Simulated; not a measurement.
Isolated molecules relaxed with PBE0-D4/def2-TZVP; ΔE leaves out vibrations. CBS: MP2 limit from def2 TZ/QZ plus the TZ coupled-cluster correction, frozen cores. DFT in def2-TZVPP. B3LYP here is the variant with VWN-RPA as its local correlation; programs differ in this. Each species was taken in one conformer, which may not be the lowest.

Consider the redistribution: `O[SiH](F)[SiH2]F` + `C[Si](N)(N)[SiH3]` → `C[SiH](F)[SiH2]F` + `N[Si](N)(O)[SiH3]`.

| level | ΔE (kJ/mol) | difference from CCSD(T)/CBS |
| --- | --- | --- |
| r2SCAN-D4 | -12.0 | 0.1 |
| ωB97X-V | -13.0 | -0.9 |
| ωB97M-V | -12.5 | -0.4 |
| B2PLYP | -12.9 | -0.8 |
| PBE0 | -13.3 | -1.2 |
| B3LYP | -13.7 | -1.6 |
| HF/def2-TZVPP | -15.6 | -3.5 |
| MP2/def2-TZVPP | -11.4 | 0.7 |
| CCSD(T)/def2-TZVPP | -12.4 | -0.3 |
| HF/CBS(def2) | -15.3 | -3.2 |
| CCSD(T)/CBS | -12.1 | 0 |

Largest T1 diagnostic among the species: 0.012.

In def2-TZVPP, CCSD(T) changes the Hartree–Fock value by +3.2 kJ/mol (the triples alone add +0.7 kJ/mol) and MP2 changes it by +4.2 kJ/mol.

CCSD(T)/CBS has its own doubt, a few kJ/mol and more with outer-core shells, so smaller differences from it don't rank the levels.

Wall-clock times of runs on species here: PBE0-D4/def2-TZVP vibrational analysis (2 runs), 76 s to 2.2 min each. They ran on 4 threads of Arm Neoverse V1 or Arm Neoverse V2. Shared hosts; development build.
